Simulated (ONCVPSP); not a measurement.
## Building the ONCV potential for Te (Z = 52) (PBEsol, scalar-relativistic).

The input file (ONCVPSP 4.0.1):

```
# ATOM AND REFERENCE CONFIGURATION
# atsym  z   nc   nv     iexc    psfile
  Te 52.00    8    3  -116133      upf
#
#   n    l    f
    1    0    2.00
    2    0    2.00
    2    1    6.00
    3    0    2.00
    3    1    6.00
    3    2   10.00
    4    0    2.00
    4    1    6.00
    4    2   10.00
    5    0    2.00
    5    1    2.00
#
# PSEUDOPOTENTIAL AND OPTIMIZATION
# lmax
    2
#
#   l,   rc,      ep,       ncon, nbas, qcut
    0    1.45    0.00    5    9    3.50
    1    1.45    0.00    4    7    6.40
    2    1.55    0.00    4    9   11.20
#
# LOCAL POTENTIAL
# lloc, lpopt,  rc(5),   dvloc0
    1    5    1.45    0.00
#
# VANDERBILT-KLEINMAN-BYLANDER PROJECTORs
# l, nproj, debl
    0    2    3.30
    1    0    3.70
    2    2    1.30
#
# MODEL CORE CHARGE
# icmod, fcfact, rcfact
    3    3.00    1.35
#
# LOG DERIVATIVE ANALYSIS
# epsh1, epsh2, depsh
   -4.00    5.00    0.02
#
# OUTPUT GRID
# rlmax, drl
    6.00    0.01
#
# TEST CONFIGURATIONS
# ncnf
    4
# nvcnf
#   n    l    f
    3
    4    2   10.00
    5    0    2.00
    5    1    4.00
#
    3
    4    2   10.00
    5    0    2.00
    5    1    3.00
#
    3
    4    2   10.00
    5    0    2.00
    5    1    1.00
#
    3
    4    2   10.00
    5    0    2.00
    5    1    0.00
#
```

Command:

```bash
oncvpsp.x < Te.dat > Te.out
```

Resulting log (shortened: citation, most of the input echo, consistency checks and plot data are left out):

```
ONCVPSP  (Optimized Norm-Conservinng Vanderbilt PSeudopotential)
scalar-relativistic version 4.0.1

#   n    l    f        energy (Ha)
    1    0    2.00    -1.1624927E+03
    2    0    2.00    -1.7888774E+02
    2    1    6.00    -1.6068515E+02
    3    0    2.00    -3.6165857E+01
    3    1    6.00    -3.0249780E+01
    3    2   10.00    -2.1298917E+01
    4    0    2.00    -6.7473732E+00
    4    1    6.00    -4.9125258E+00
    4    2   10.00    -2.2397974E+00
    5    0    2.00    -1.2054270E+00
    5    1    2.00    -8.2163710E-01

Reference configufation results
  iterations    25
  all-electron total energy (Ha)   -6.79056655D+03

Begin loop to  construct optimized pseudo wave functions
and semi-local pseudopoentials for all angular momenta

   Wellstate for l =  0  n =  7
     eigenvalue =   2.0946
     asymptotic potential =   2.5946
     half-point radius =  2.9393

Calculating optimized projector #   1

 for l=   0

    Fraction of norm inside rc  0.194882
    Optimizing pswf for qcut=   3.51 a_B^-1,  ecut=   6.15 Ha

optimize: ERROR ps0norm > uunorm, code will stop
```

The run stopped because the continuity conditions at rc already need more norm inside rc than the all-electron wave has, so norm conservation cannot be met.

The run took about 0.29 s on one core of a shared server CPU.
